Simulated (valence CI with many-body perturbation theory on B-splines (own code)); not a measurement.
Values are calculated unless marked as measured or tabulated.
## Ladder of approximations for Fm26+

Method: relativistic CI+MBPT: six valence electrons over a frozen Dirac-Fock core [Xe] 4f14, radial functions for each j: 7 s, 7 p, 8 d, 6 f, 4 g, 1 h, with the one-electron correlation potential Σ1 (screened to all orders), the two-electron term Σ2, the three-electron term Σ3, Breit, model QED; selected single and double excitations, second order for the rest, scaled by the run's own slope (own B-spline code, finite nucleus).

No measured spectrum was set against this ion. As an estimate, large intervals hold to a few tenths of a per cent, small ones and those within an open d or f shell to about a per cent. Not all symmetries were solved, so the list stops early. Among the levels kept, up to 560 cm⁻¹ of a level comes from second order outside the variational space, and about a tenth of that is noise between levels of different J, which matters for small intervals. Only levels of the ground parity were solved; by the run's estimate the other parity begins above the list, which can be wrong where configurations are misplaced.

Each rung adds one term. CI alone is the Dirac-Coulomb CI over the frozen core; QED comes last and gives the full result, which names the levels. Energies are above (5d3/2^4 5d5/2^2) J=4 on the same rung, in cm⁻¹.

Levels are named by their leading jj configuration (3d3/2^4 stands for four electrons in 3d with j = 3/2), which in mixed levels can hold well under half, so a name can repeat and another be missing.

```
                Level  CI alone
(5d3/2^4 5d5/2^2) J=2     14817
(5d3/2^4 5d5/2^2) J=0     50032
(5d3/2^3 5d5/2^3) J=3    126811
(5d3/2^3 5d5/2^3) J=4    131751
```

Q: What do these energies become with core correlation, Breit and QED?

A: (5d3/2^4 5d5/2^2) J=2 14648 (-169); (5d3/2^4 5d5/2^2) J=0 51186 (+1154); (5d3/2^3 5d5/2^3) J=3 128969 (+2158); (5d3/2^3 5d5/2^3) J=4 132845 (+1094).

Q: How does the ionisation energy move along the ladder, and which term matters most?

A: CI alone 745.84, + Σ1 747.95, + Σ2 750.59, + Σ3 750.65, + Breit 750.39, + QED 750.42 eV. The largest step is Σ2, 2.64 eV. NIST lists 749 ± 4 eV (theoretical).

The run behind this took 37 min (wall time) on one thread of Intel Xeon at 2.3 GHz. The host was shared with other jobs, which can slow a run.
